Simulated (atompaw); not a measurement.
# Building the PAW (atompaw) potential for cerium (LDA (PW92), scalar-relativistic).

atompaw 4.2.0.5 was run on this input:

```
Ce 58
LDA-PW scalarrelativistic loggrid 2001 logderivrange -5 5 251
6 6 5 4 0 0
6 1 0
5 2 1
4 3 1
0 0 0
c
c
c
c
v
v
c
c
c
v
v
c
c
v
v
3
3.00 2.80 2.85 2.30
n
n
y
0.65
n
y
0.25
n
custom rrkj vanderbiltortho sinc
bessel
2.70
3.00
3.00
3.00
3.00
3.00
0.95
0.95
PWSCFOUT
UPFDX 0.0125d0 UPFXMIN -7.d0 UPFZMESH 58.d0
END
```

Command:

```bash
atompaw < Ce.input > Ce.log
```

The program printed (summary file):

```
Completed calculations for Ce (AE)

 Exchange-correlation type: LDA, Perdew-Wang correlation

 Radial integration grid is logarithmic
 r0 =   1.1590330E-04 h =   6.7223912E-03   n =      2001 rmax =   8.0000000E+01

 Scalar relativistic calculation

 AEatom converged in  34 iterations
   nz     =  58.00
   delta  =       2.049406804718E-14

 All Electron Orbital energies:
  n  l      occupancy      energy
  1  0      2.0000000E+00 -2.9568419E+03
  2  0      2.0000000E+00 -4.7351304E+02
  3  0      2.0000000E+00 -1.0192874E+02
  4  0      2.0000000E+00 -2.0595943E+01
  5  0      2.0000000E+00 -2.9935418E+00
  6  0      2.0000000E+00 -2.8525162E-01
  2  1      6.0000000E+00 -4.2428871E+02
  3  1      6.0000000E+00 -8.6272413E+01
  4  1      6.0000000E+00 -1.5480784E+01
  5  1      6.0000000E+00 -1.7127197E+00
  6  1      0.0000000E+00 -1.0359403E-01
  3  2      1.0000000E+01 -6.3974066E+01
  4  2      1.0000000E+01 -8.1170450E+00
  5  2      1.0000000E+00 -2.3372139E-01
  4  3      1.0000000E+00 -4.1258899E-01

 Total energy
   Total                    :   -17707.77357490148643

 ---
 Completed calculations for Ce (SC)

 Exchange-correlation type: LDA, Perdew-Wang correlation

 Radial integration grid is logarithmic
 r0 =   1.1590330E-04 h =   6.7223912E-03   n =      2001 rmax =   8.0000000E+01

 Scalar relativistic calculation

 SCatom converged in   4 iterations
   nz     =  58.00
   delta  =       4.401415920794E-15

 Valence Electron Orbital energies:
  n  l      occupancy      energy
   5  0      2.0000000E+00 -2.9935418E+00
   6  0      2.0000000E+00 -2.8525162E-01
   5  1      6.0000000E+00 -1.7127197E+00
   6  1      0.0000000E+00 -1.0359403E-01
   5  2      1.0000000E+00 -2.3372139E-01
   4  3      1.0000000E+00 -4.1258898E-01

 Total energy
   Total                    :   -17707.77357489716815
   Valence                  :     -468.36900301371776

 PAW parameters:
       lmax =            3
         rc =    3.0085632617919149
        irc =         1513
   rc_shape =    2.8129564624383452
    rc_vloc =    2.8510330002164754
    rc_core =    2.3146947875658537
   Vloc: truncated form - Vps(r)=A.sin(qr)/r for r<rc
   Projector type: RRKJ pseudization + Vanderbilt ortho.
   Sinc^2 compensation charge shape zeroed at   2.8130E+00

 Number of basis functions     8
 No.   n  nodes  l      Energy         Cp coeff         Occ
  1    5    4    0   -0.2993542E+01 -0.3449521E+00  0.2000000E+01
  2    6    5    0   -0.2852516E+00 -0.2744353E+01  0.2000000E+01
  3    5    3    1   -0.1712720E+01 -0.1439170E+01  0.6000000E+01
  4    6    4    1   -0.1035940E+00 -0.3114998E+01  0.0000000E+00
  5    5    2    2   -0.2337214E+00 -0.3033296E+02  0.1000000E+01
  6  999    3    2    0.6500000E+00 -0.6463761E-01  0.0000000E+00
  7    4    0    3   -0.4125890E+00 -0.2622693E+01  0.1000000E+01
  8  999    1    3    0.2500000E+00 -0.5390108E+01  0.0000000E+00

 Eigenvalues of overlap operator (in the basis of projectors):
    1        7.12861676E-03
    2        8.25532416E-02
    3        1.46848088E-01
    4        1.12894345E+00
    5        9.65244351E+00
    6        2.17210342E+01
    7        3.58996458E+01
    8        4.49110938E+01

 Orbital leakage outside PAW augmentation regions
   orb  is_core?  %out_of_sphere
   1 0    T           0.00
   2 0    T           0.00
   3 0    T           0.00
   4 0    T           0.00
   5 0    F           0.90
   6 0    F          82.47
   2 1    T           0.00
   3 1    T           0.00
   4 1    T           0.00
   5 1    F           3.88
   6 1    F          94.65
   3 2    T           0.00
   4 2    T           0.00
   5 2    F          39.88
   4 3    F           1.62

 Summary of PAW energies
   Total valence energy     :   -468.36900581578521
   Smooth energy            :     36.94461762051441
   One center               :   -505.31362343629962
   Smooth kinetic           :     31.03084279229034
   Vloc energy              :     12.82599134222276
   Smooth exch-corr         :    -10.39696920525350
   One-center xc            :   -394.78995728675415
```

The run took about 9.4 s on one core of a shared server CPU.
